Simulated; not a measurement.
Ionisation ladder of platinum, from Pt44+ to Pt52+. Each ion is in the ground configuration listed by NIST, and IE = E(next ion) - E(this ion). All-electron calculation, Dirac Kohn-Sham, PBE, spin-unpolarised, spherical densities, finite nucleus; open shells fill j = l - 1/2 first; Fermi nuclear charge, rms radius 5.427 fm. Program: a radial shooting solver on a logarithmic mesh with Libxc functionals.

species      configuration  E (hartree)  IE, Delta-SCF (eV)  -e(HOMO) (eV)   HOMO  IE, NIST (eV)       kind  error (eV)
Pt44+    [Ar] 3d10 4s2 4p4  -17142.9873              2293.4         2263.8  4p3/2           2291     theory        +2.4
Pt45+    [Ar] 3d10 4s2 4p3  -17058.7074              2352.7         2323.0  4p3/2           2350     theory        +2.7
Pt46+    [Ar] 3d10 4s2 4p2  -16972.2469              2546.0         2514.4  4p1/2           2536     theory       +10.0
Pt47+    [Ar] 3d10 4s2 4p1  -16878.6845              2609.2         2577.5  4p1/2           2603     theory        +6.2
Pt48+        [Ar] 3d10 4s2  -16782.7995              2777.3         2746.0  4s1/2           2762     theory       +15.3
Pt49+        [Ar] 3d10 4s1  -16680.7351              2840.4         2808.7  4s1/2           2828  semi-emp.       +12.6
Pt50+            [Ar] 3d10  -16576.3534              4709.7         4641.2  3d5/2           4715       exp.        -5.3
Pt51+             [Ar] 3d9  -16403.2745              4847.6         4778.4  3d5/2           4839     theory        +8.6
Pt52+             [Ar] 3d8  -16225.1272              4987.0         4917.1  3d5/2           4980     theory        +7.0

Reference values: NIST Atomic Spectra Database (exp. = measured, semi-emp. = semi-empirical, theory = theoretical value adopted there). Errors are taken from the NIST values before rounding. The ionisation energy per charge of the ion left behind rises most, in proportion, at Pt50+ ([Ar] 3d10), from 56.807 to 92.347 eV. Spin polarisation and multiplet splitting are left out, so open shells lie too high by an amount that depends on their filling.

Beside tabulated values, note that spin-unpolarised runs miss the spin-polarisation part of the exchange energy of open shells.

Time and hardware: 10 timed runs behind this took 0.05 to 2.8 s of wall time each (median 0.06 s), on one thread (processor not recorded).
